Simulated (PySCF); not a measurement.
Computed IR spectrum (relative IR intensity) of a molecule C3H9FOSi. Geometry optimised at PBE-D3(BJ)/def2-SVP. Other conformers were not sampled. Level of theory: PBE-D3(BJ)/def2-SVP (PySCF 2.14.0). Frequencies are harmonic and unscaled.

Lines under 2 % of the strongest are left out, and lines within 2 cm⁻¹ are merged.

ν (cm⁻¹): 66 (vw), 136 (vw), 255 (vw), 334 (w), 352 (vw), 389 (s), 423 (m), 578 (w), 613 (w), 692 (w), 799 (m), 811 (m), 877 (vs), 901 (w), 908 (s), 929 (vs), 937 (m), 965 (w), 1101 (w), 1181 (vw), 1330 (w), 1340 (w), 1391 (vw), 1410 (vw), 1429 (w), 2144 (s), 2184 (s), 2963 (w), 2966 (w), 3052 (w), 3058 (w), 3071 (w), 3711 (m) (against the strongest line: vs over 80 %, s over 45 %, m over 15 %, w over 4 %, vw less)

Problem. Which structure fits?
(A) C[C@@H](O)[SiH2]CF
(B) CC(C)(F)[SiH2]O
(C) C[C@@H](F)[C@@H](O)[SiH3]
(D) CCO[SiH2]CF

Solution. B, CC(C)(F)[SiH2]O
